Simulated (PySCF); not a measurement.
CH$_{3}$Cl$_{3}$Sn, triplet, at the geometry of the source list (a higher spin typed on purpose: for a closed-shell molecule this is an excited state) (all electrons, no relativity).

Input for PySCF:
```python
from pyscf import gto, scf, dft

mol = gto.M(
    atom='''
C    -1.30240000   -0.19520000    0.04370000
Sn    0.88950000    0.13090000   -0.02900000
Cl    1.93030000   -1.18170000   -1.64230000
Cl    1.43730000    2.34060000   -0.52760000
Cl    1.91810000   -0.36690000    1.99090000
H    -1.47170000   -1.18730000    0.44430000
H    -1.72180000    0.56790000    0.68830000
H    -1.67940000   -0.10830000   -0.96840000
''',
    basis='sto-3g',
    spin=2,
    verbose=4,
)

mf = dft.UKS(mol)
mf.xc = 'camb3lyp'
mf.kernel()
```

Problem. What does this run give for the Mulliken (on the basis functions themselves) charges in atom order, nuclear repulsion energy?

Solution. 
```
Item                                                                                                                                        Result
------------------------------------------------------------------  ------------------------------------------------------------------------------
Mulliken (on the basis functions themselves) charges in atom order  C1 -0.33, Sn2 0.96, Cl3 -0.32, Cl4 -0.31, Cl5 -0.32, H6 0.10, H7 0.10, H8 0.10
nuclear repulsion energy                                                                                                               876.0630 Eh
```

These values belong to the state on which the SCF converged, which isn't shown to be the lowest.
